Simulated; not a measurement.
All-electron atom: the einsteinium ion Es+ in [Hg] 5f11 6p5.5 7s1 6f0.5 (fractional occupations, a model configuration).

Calculated with a radial shooting solver on a logarithmic mesh with Libxc functionals: scalar-relativistic Kohn-Sham, PBEsol, spin-unpolarised, spherical densities, point nucleus.

Energy parts (eV):
part                       energy
total                  -920351.65
kinetic                1124280.72
electron-nucleus      -2367914.18
Hartree                 337768.51
exchange-correlation    -14486.71

Orbitals (lengths in bohr, moments of r in powers of bohr; <r^-3> diverges for s and p1/2; r(90%) holds 90 % of the orbital's charge):
orbital  occ.  eigenvalue (eV)  r(90%)   <r^-3>      <r>      <r^2>
1s          2        -139343.5  0.0227        -  0.01216  0.0002104
2s          2        -26822.50  0.0801        -  0.05105   0.003114
2p          6        -21609.19  0.0799    65400  0.04873   0.002918
3s          2        -6934.329   0.194        -   0.1320    0.02000
3p          6        -5513.435   0.207    16340   0.1382    0.02220
3d         10        -4429.036   0.195     1685   0.1262    0.01861
4s          2        -1847.066   0.406        -   0.2838    0.09087
4p          6        -1385.047   0.446     4465   0.3094     0.1086
4d         10        -972.1467   0.472    425.9   0.3198     0.1175
4f         14        -551.7573   0.476    97.97   0.3101     0.1117
5s          2        -430.8245   0.813        -   0.5771     0.3722
5p          6        -283.2012   0.930     1145   0.6550     0.4815
5d         10        -142.6360    1.10    91.30   0.7581     0.6528
5f         11         -15.7041    1.83    10.60    1.136      1.592
6s          2         -69.5098    1.81        -    1.272      1.809
6p        5.5         -35.5332    2.34    171.2    1.612      2.929
6f        0.5          -2.0394    14.5  0.02219    10.10      113.2
7s          1         -11.7919    4.78        -    3.321      12.35

The highest occupied level is 6f at -2.039 eV. Summed over all electrons, <r^2> = 120.3 bohr^2, which gives a Langevin (diamagnetic) susceptibility term of -95.3 x 10^-6 cm^3/mol.

Run time: the run behind this took 0.31 s (wall time) on one thread of Arm Neoverse N1. The host was shared with other jobs, which can slow a run.
